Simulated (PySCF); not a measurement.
# TDDFT excited states: C5H6O3Si

C5H6O3Si.
SMILES: `C1[C@H](C=O)C(=O)[SiH2]C1=O`

Theory: TDDFT CAM-B3LYP/def2-SVPD, vertical, gas phase, core orbitals frozen in the response in PySCF. The structure is a single GFN2-xTB conformer in the gas phase; no vibrational or solvent corrections.

```tsv
state	E (eV)	E (hartree)	f	main configurations (H = HOMO, L = LUMO)
S1	3.15	0.1157	0.0019	H→L (64%), H→L+1 (14%), H-1→L+2 (11%)
S2	3.50	0.1286	0.0004	H-1→L (52%), H→L+2 (36%)
S3	4.15	0.1525	0.0017	H-2→L (37%), H-1→L+1 (23%), H-1→L (12%)
S4	4.70	0.1727	0.013	H→L+1 (56%), H→L (28%)
S5	5.21	0.1913	0.0033	H→L+2 (40%), H-1→L (23%), H→L+1 (12%)
S6	5.63	0.2067	0.013	H-1→L+1 (46%), H-2→L (29%), H-1→L+2 (10%)
S7	5.83	0.2142	0.012	H-1→L+2 (64%), H-1→L+1 (14%)
S8	6.24	0.2295	0.040	H→L+4 (63%), H→L+3 (22%)
```

Triplets (Tamm–Dancoff): T1 2.60 eV, H→L (56%), H→L+1 (15%), H-1→L+2 (14%); T2 2.88 eV, H→L+2 (42%), H-1→L (42%); T3 3.61 eV, H-2→L (39%), H-1→L+1 (23%), H-2→L+1 (14%).

The lowest singlet lies at 3.15 eV (394 nm, visible) and is very weak; its leading configuration is HOMO→LUMO (64%). The strongest level in the table is S8 at 6.24 eV (199 nm, f = 0.040). It is the last of those listed, so stronger ones may follow. Löwdin shares by element: HOMO oxygen 50% or more, carbon 13% or more, silicon 13% (atoms not listed hold the other 23%); LUMO oxygen 32% or more, carbon 32% or more (atoms not listed hold the other 37%). Orbital energies (eV): HOMO-3 -11.55, HOMO-2 -10.22, HOMO-1 -8.91, HOMO -8.28, LUMO -1.22, LUMO+1 -0.32, LUMO+2 0.25. The oscillator strengths of these states sum to 0.087; summed over the whole spectrum of an exact calculation they would give the number of electrons, 74 (Thomas–Reiche–Kuhn). The listed states span 3.10 eV, and the widest gap between neighbours is 0.65 eV (S2 to S3). S1 lies in the visible range (380 to 750 nm), at 394 nm, f = 0.0019; light of that wavelength is violet, and its complementary colour is yellow-green; a Tamm–Dancoff triplet lies at 477 nm, without intensity as long as spin–orbit coupling is left out. The window holds the lowest 8 singlets.

Run time: the TDDFT CAM-B3LYP/def2-SVPD run behind this (15 atoms in its input) took 2.6 min on one thread of Intel Xeon at 2.5 GHz, with a peak memory of 1.1 GiB. The host was shared with other jobs.
